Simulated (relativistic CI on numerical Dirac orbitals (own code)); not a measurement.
Method of calculation: Dirac-Coulomb-Breit CI, KLI orbitals optimised for each configuration, model QED, unscaled Slater integrals (own radial code, finite nucleus).

Configurations in the expansion (outside the closed core [Kr] 4d10): 4f14 5s2 5p6 5d9, 4f14 5s2 5p6 5d8 5f, 4f14 5s2 5p5 5d10, 4f14 5s2 5p6 5d8 6s, 4f14 5s2 5p6 5d8 5g, 4f14 5s 5p6 5d10, 4f14 5s2 5p5 5d9 5f, 4f14 5s2 5p6 5d8 6p, 4f14 5s2 5p6 5d7 5f 6s, 4f14 5s2 5p6 5d7 6s 6p, 4f14 5s2 5p6 5d8 6d, 4f14 5s2 5p5 5d9 5g, 4f14 5s 5p6 5d9 5f, 4f14 5s2 5p5 5d9 6s, 4f14 5s2 5p6 5d8 7s, 4f14 5s2 5p6 5d8 6f, 4f14 5s2 5p6 5d7 5f 5g, 4f14 5s2 5p6 5d8 7p, 4f14 5s2 5p6 5d8 7f, 4f14 5s2 5p6 5d8 8p, 4f14 5s2 5p5 5d9 6d, 4f13 5s2 5p6 5d10, 4f14 5s 5p6 5d8 6s 6p, 4f14 5s2 5p6 5d7 6s2, 4f14 5s2 5p6 5d6 5f 6s2, 4f14 5s2 5p6 5d6 5g 6s2, 4f14 5s2 5p5 5d7 5f 6s2, 4f14 5p6 5d10 6s, 4f14 5p5 5d10 5f 6s. Double excitations out of closed p, d and f shells are left out; levels of such configurations are missing from the list, as are those of other unlisted configurations, and high levels can miss mixing partners.

At this charge energies of transitions that change n are usually good to better than 1 %, and those within a shell (Δn = 0) to a few per cent.

Outline of the computed level scheme of Cf XXII. Lowest level of each configuration: 4f14 5s2 5p6 5d9 2D_5/2 at 0.000 eV; 4f14 5s2 5p6 5d8 6s 4F_9/2 at 125.829 eV; 4f14 5s2 5p5 5d10 2P°_3/2 at 130.129 eV; 4f14 5s2 5p6 5d8 5f 4F°_5/2 at 133.469 eV.

Some strong electric-dipole decays among the lowest 45 levels: 4f14 5s2 5p6 5d8 5f 4F°_5/2 → 4f14 5s2 5p6 5d9 2D_5/2 (9.5e+10 s⁻¹); 4f14 5s2 5p6 5d8 5f 4G°_7/2 → 4f14 5s2 5p6 5d9 2D_5/2 (9.0e+10 s⁻¹); 4f14 5s2 5p6 5d8 5f 2P°_3/2 → 4f14 5s2 5p6 5d9 2D_5/2 (5.9e+10 s⁻¹); 4f14 5s2 5p6 5d8 5f 2P°_3/2 → 4f14 5s2 5p6 5d9 2D_5/2 (7.4e+09 s⁻¹); 4f14 5s2 5p6 5d8 5f 2F°_5/2 → 4f14 5s2 5p6 5d9 2D_5/2 (6.8e+09 s⁻¹); 4f14 5s2 5p6 5d8 5f 4F°_5/2 → 4f14 5s2 5p6 5d9 2D_5/2 (5.0e+09 s⁻¹); 4f14 5s2 5p6 5d8 5f 2F°_5/2 → 4f14 5s2 5p6 5d9 2D_5/2 (3.1e+09 s⁻¹).

LS names give the leading component of a level, which can be under half, so a name can repeat, a term be missing and a line seem to break the LS rules.

The run behind this needed 8.2 s on one thread of Intel Xeon 6975P-C (Granite Rapids). The host was shared with other jobs, which can slow a run.
